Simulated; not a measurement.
A set of 12 reactions (substitution), with CCSD(T)/CBS values in kJ/mol:

| reaction | ΔE |
| --- | --- |
| `CC(O)NC=O` + `SS` → `O=CSS` + `CC(N)O` | 28.5 |
| `CC(F)(F)[SiH2]F` + H₂Se → `CC(F)(F)[SeH]` + `F[SiH3]` | 21.6 |
| `O=COCC1CO1` + `OCO` → `O=COCO` + `OCC1CO1` | -1.9 |
| `[CH3][GeH2][CH2]S` + `[CH3][Zr]([OH])([I])[I]` → `C[O][Zr]([CH3])([I])[I]` + `S[CH2][GeH3]` | 73.6 |
| `C[Si](C)(F)C#N` + `CB(O)S` → `COB(C)S` + `C[SiH](F)C#N` | 105.6 |
| `COBCN` + H₂S → `COBCS` + NH₃ | -42.2 |
| `CC[Si](F)(F)Cl` + `[OH][SbH][SiH3]` → `CC[O][SbH][SiH3]` + `F[SiH](F)Cl` | 88.0 |
| `B/C(C)=C/Cl` + H–F → `B/C(C)=C/F` + HCl | 17.7 |
| `[CH3][Al]([CH3])[CH2]F` + HCl → `[CH3][Al]([CH3])[CH2]Cl` + H–F | -64.6 |
| `CC(Cl)CF` + HCl → `CC(Cl)Cl` + `CF` | 46.3 |
| `C[Si](Cl)(Cl)I` + `OC1=NC1` → `COC1=NC1` + `Cl[SiH](Cl)I` | 98.9 |
| `C[Se]B(Cl)Cl` + `C[NH][AlH][NH2]` → `C[N](C)[AlH][NH2]` + `ClB(Cl)[SeH]` | 34.0 |

Isolated molecules relaxed with PBE0-D4/def2-TZVP; ΔE leaves out vibrations. CCSD(T)/CBS adds triple-zeta CCSD(T) − MP2 to the extrapolated MP2 energy (def2 sets, frozen cores). This one scheme is used for every species. Double bonds are as drawn, so ΔE can hold a change between cis and trans. DFT in def2-TZVPP. B3LYP here is the variant with VWN-RPA as its local correlation; programs differ in this. Elements past krypton have def2 core potentials. For Ge, I, Sb, Se, Zr outer-core shells are correlated without core-valence functions, which leaves a few kJ/mol of doubt a bond. Scalar relativity is left out up to krypton. One conformer a species, not always the lowest. Close contacts that the SMILES don't draw, and that count in the energies: Cl···Al 2.50 Å in `[CH3][Al]([CH3])[CH2]Cl`.

Problem. Give the mean, mean absolute and largest difference (level minus CCSD(T)/CBS, kJ/mol) for: PBE-D4, r2SCAN-D4, B3LYP-D4, ωB97X-V, B2PLYP, PBE, r2SCAN, PBE0, HF/def2-TZVPP, CCSD(T)/def2-TZVPP, MP2/def2-QZVPP, SCS-MP2/def2-QZVPP, HF/CBS(def2), CCSD/CBS(def2). (Best estimate.)

Solution. The calculation gave: 
| level | mean | mean absolute | largest |
| --- | --- | --- | --- |
| PBE-D4 | -1.9 | 3.5 | 8.4 |
| r2SCAN-D4 | -1.0 | 3.2 | -11.8 |
| B3LYP-D4 | -1.7 | 5.3 | 14.7 |
| ωB97X-V | -0.5 | 5.8 | -15.5 |
| B2PLYP | -1.7 | 4.5 | 12.8 |
| PBE | -2.3 | 4.7 | 13.7 |
| r2SCAN | -1.2 | 3.4 | -12.8 |
| PBE0 | -0.2 | 4.1 | -10.9 |
| HF/def2-TZVPP | -1.6 | 12.8 | -28.4 |
| CCSD(T)/def2-TZVPP | -0.8 | 2.9 | -6.1 |
| MP2/def2-QZVPP | 0.6 | 4.3 | 9.8 |
| SCS-MP2/def2-QZVPP | -1.2 | 2.0 | -4.1 |
| HF/CBS(def2) | -1.9 | 13.2 | -28.6 |
| CCSD/CBS(def2) | 1.0 | 1.9 | 4.9 |

The largest T1 diagnostic in the set is 0.017, for `O=CSS` (customary mark 0.02).

CCSD(T)/CBS is a level of theory with its own doubt, and the functionals carry their triple-zeta basis error, so these figures describe this set and don't rank the functionals.

Wall times of runs on species here (2 to 14 atoms): PBE-D4/def2-TZVPP single point (45 runs), 0.2 to 15 s each on 2 to 4 threads, plus one NVIDIA H100 GPU for 4 of the runs; B3LYP-D4/def2-TZVPP single point (45 runs), 0.25 to 14 s each on 2 to 4 threads, plus one NVIDIA H100 GPU for 4 of the runs; MP2/def2-QZVPP single point (36 runs), 4.8 to 44 s each on 2 to 4 threads, plus one NVIDIA H100 GPU for 4 of the runs; PBE0-D4/def2-TZVP vibrational analysis (34 runs), 1.2 s to 4.2 min each on 2 to 4 threads, plus one NVIDIA H100 GPU for one of the runs. They ran on various AMD EPYC, Arm Neoverse and Intel Xeon processors (where recorded). Some hosts and some GPUs were shared, so the times are rough. The program was a development build.
